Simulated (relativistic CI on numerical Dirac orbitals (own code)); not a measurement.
# Rn45+: sensitivity of the levels to the model

Base calculation: Dirac-Coulomb-Breit CI, orbitals from a KLI potential per configuration, a model potential for QED, unscaled Slater integrals.

CI space (outside the closed core [Ar] 3d10): 4s2 4p6 4d5, 4s2 4p6 4d4 4f, 4s2 4p5 4d6, 4s 4p6 4d6, 4s2 4p5 4d5 4f, 4s 4p6 4d5 4f, 4s2 4p6 4d4 5s, 4s2 4p6 4d3 4f 5s, 4s2 4p6 4d4 5p, 4s2 4p6 4d4 5d, 4s2 4p5 4d5 5s, 4p6 4d6 4f, 4s2 4p6 4d4 5f, 4s2 4p6 4d3 5s 5p, 4s 4p6 4d4 4f 5s, 4s2 4p6 4d4 5g, 4s2 4p6 4d4 6s, 4p6 4d7, 4p5 4d8, 4p5 4d7 4f, 4s2 4p6 4d3 5s2, 4s2 4p6 4d2 4f 5s2, 4s2 4p5 4d3 4f 5s2, 4s 4p6 4d3 4f 5s2. Double excitations out of closed p, d and f shells are left out; levels of such configurations are missing from the list, as are those of other unlisted configurations, and high levels can miss mixing partners. These lack a partner that the ground configuration has and come out too high: 4s2 4p5 4d5 5s.

Variants: (1) only the first configuration. Shifts of the energy above 4s2 4p6 4d5 2D_5/2, in cm⁻¹, for the lowest level and the first level of each name with at least 55 % of one term (blank where a level changes its place among those of its configuration and J or its character, or is not in the variant):

| Level | Base | Δ(1) |
| --- | --- | --- |
| 4s2 4p6 4d5 2D_5/2 | 0 | 0 |
| 4s2 4p6 4d5 2D_3/2 | 452426 | -3508 |
| 4s2 4p6 4d5 4G_9/2 | 622159 | +5311 |
| 4s2 4p6 4d5 2I_13/2 | 636740 | +7764 |
| 4s2 4p6 4d5 4D_1/2 | 640458 | +3121 |
| 4s2 4p6 4d5 2G_7/2 | 684954 | +5387 |
| 4s2 4p6 4d5 4F_5/2 | 695797 | -611 |
| 4s2 4p6 4d5 2P_3/2 | 818663 | +1827 |
| 4s2 4p5 4d6 4H°_13/2 | 2298273 |  |

At this charge energies of transitions that change n are usually good to better than 1 %, and those within a shell (Δn = 0) to a few per cent.

Ionisation energy from the two ground configurations alone: base 2357.14 eV. The NIST ASD value (theoretical) is 2357 eV.

LS names give the leading component of a level, which can be under half, so a name can repeat, a term be missing and a line seem to break the LS rules.

Of two timed runs behind this, the shorter needed 0.06 s of wall time and the longer 11 s, on one thread of AMD EPYC 9R45 (Zen 5). The hosts were shared with other jobs, which can slow a run.
